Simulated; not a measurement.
Results of a calculation; reference values are marked as such.
Ir+, configuration [Xe] 4f14 5d7 6s1. Code: a radial shooting solver on a logarithmic mesh with Libxc functionals. Model: Dirac Kohn-Sham, BLYP, spin-unpolarised, spherical densities, finite nucleus; open shells fill j = l - 1/2 first; Fermi nuclear charge, rms radius 5.4032 fm.

Unscreened Slater integrals over Kohn-Sham orbitals (eV). Large and small components are both included. Empty in this configuration: 6p1/2.

\begin{tabular}{lr}
integral & value \\ \hline
F0(6s1/2,6s1/2) & 9.0207 \\
F0(6s1/2,5d5/2) & 10.538 \\
G2(6s1/2,5d5/2) & 2.8585 \\
F0(6s1/2,5d3/2) & 10.629 \\
G2(6s1/2,5d3/2) & 2.6482 \\
F0(6s1/2,5p3/2) & 11.214 \\
G1(6s1/2,5p3/2) & 0.89785 \\
F0(6s1/2,6p1/2) & 7.9114 \\
G1(6s1/2,6p1/2) & 5.0797 \\
F0(5d5/2,5d5/2) & 14.469 \\
F2(5d5/2,5d5/2) & 7.3609 \\
F4(5d5/2,5d5/2) & 4.8181 \\
F0(5d5/2,5d3/2) & 14.750 \\
F2(5d5/2,5d3/2) & 7.5081 \\
G2(5d5/2,5d3/2) & 7.4986 \\
G4(5d5/2,5d3/2) & 4.9135 \\
F0(5d5/2,5p3/2) & 16.856 \\
F2(5d5/2,5p3/2) & 8.1215 \\
G1(5d5/2,5p3/2) & 9.6885 \\
G3(5d5/2,5p3/2) & 5.9563 \\
F0(5d5/2,6p1/2) & 8.7634 \\
G3(5d5/2,6p1/2) & 1.3699 \\
F0(5d3/2,5d3/2) & 15.050 \\
F2(5d3/2,5d3/2) & 7.6788 \\
F0(5d3/2,5p3/2) & 17.311 \\
F2(5d3/2,5p3/2) & 8.4968 \\
G1(5d3/2,5p3/2) & 10.328 \\
G3(5d3/2,5p3/2) & 6.3517 \\
F0(5d3/2,6p1/2) & 8.8135 \\
G1(5d3/2,6p1/2) & 1.6850 \\
F0(5p3/2,5p3/2) & 21.026 \\
F2(5p3/2,5p3/2) & 11.308 \\
F0(5p3/2,6p1/2) & 9.1313 \\
G2(5p3/2,6p1/2) & 0.44329 \\
F0(6p1/2,6p1/2) & 7.1712 \\
\end{tabular}

Run time: the run behind this needed 0.24 s (wall time) on one thread (processor not recorded).
